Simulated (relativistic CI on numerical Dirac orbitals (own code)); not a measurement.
These numbers are calculated, not measured: Dirac-Coulomb-Breit CI, KLI orbitals optimised for each configuration, model QED (radiative potential, 1s self-energy scaled to tabulated hydrogen-like ionisation energies up to Z = 110 and extrapolated), unscaled Slater integrals (own radial code, finite nucleus).

The strongest absorption lines from the ground level of an ion, among the configurations computed and to levels below about 85.6 eV (vacuum wavelength in Å, gf): 189.22 (24), 189.22 (12), 234.84 (1.2), 324.69 (0.84), 338.85 (0.65), 343.16 (0.69), 424.37 (0.95), 447.99 (0.87).

**Question.** Which ion is it?
A. Ts VII
B. Ts V
C. Ts IX
D. Mc V

**Answer.** A. Ts VII has 111 electrons and the ground level 6d10 7s 2S_1/2; the strongest line goes to 6d9 7s 6f 2P°_3/2. The pattern of lines fixes the number of electrons, and along that sequence the line energies rise steadily with the charge (about as its square where n changes within one kind of shell, about linearly where n is kept but much faster in heavy ions where fine structure, which grows about as Z⁴, sets the gap, and irregularly where shells cross), which fixes Z. Configurations outside the model, such as inner-shell arrays, can give stronger lines. At this charge configurations can still be misplaced by up to about 7 % of their energy. Levels and lines within the n = 5 or 6 shells can be off by up to 10 % or somewhat more, and those that change n by about 2 %, since core polarisation is missing.

LS names give the leading component of a level, which can be under half, so a name can repeat, a term be missing and a line seem to break the LS rules.

The run behind this took 1.4 s of wall time on one thread of Arm Neoverse V2. The host was shared with other jobs, which can slow a run.
